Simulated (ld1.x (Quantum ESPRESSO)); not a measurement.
## Pseudopotential generation for plutonium: TM, BLYP, scalar-relativistic.

ld1.x (Quantum ESPRESSO) 7.5 input, shortened:

```
&input
   title='Pu', zed=94., rel=1, dft='BLYP', iswitch=3,
   config='[Rn] 5f6 6d0 7s1 7p0'
 /
 &inputp
   pseudotype=2, tm=.true., lloc=1,
   nlcc=.true., rcore=0.60
 /
4
6S  1  0   2.00   0.00  1.75  1.75  0.0
6D  3  2   0.00   0.00  4.20  4.20  0.0
5F  4  3   6.00   0.00  1.30  1.30  0.0
6P  2  1   6.00   0.00  1.75  1.75  0.0
 &test
   configts(1)='5f6 6s2 6p6 6d0 7s1 7p0'
 /
```

Occupied shells without a wave of their own: 7s. They enter only through the test configuration that unscreens the potential, and ld1.x also counts them in the model core charge.

All-electron outer shells of the reference configuration (BLYP, scalar-relativistic, ld1.x):

```tsv
shell	level (eV)	outermost node (bohr)	outermost maximum (bohr)
5p	-228.91	0.39	0.67
5d	-111.88	0.41	0.76
6s	-55.07	0.75	1.29
6p	-28.41	0.85	1.56
7s	-8.97	1.69	3.30
5f	-7.93	0.42	0.99
6d	-6.76	1.03	2.38
7p	-5.08	2.15	4.51
```

What the tests gave:

* Cutoffs needed: 140 Ry and 160 Ry (the cutoffs (Ry, on a coarse ladder) from which the occupation-weighted sum of valence levels, in a spherical-Bessel basis at the reference potential, stays within 10 and 1 mRy of its value at 400 Ry)
* Ghost test: no extra level below or beside the all-electron valence levels (s, d, f, p tested) (spherical-Bessel basis up to 400 Ry, 20 bohr box)
* Largest excitation error: -406 meV (all-electron minus pseudo) for 5f5 6s2 6p6 6d0 7s0 7p0, out of 7 test configurations

ld1.x takes every shell without a wave as core, so the model core holds the 7s electrons as well and exchange and correlation see them twice. This cancels in the reference configuration, but the file is broken for other ones, and its errors say nothing about a proper core correction.

Generation and tests took about 4.5 s on one core of a shared server CPU.
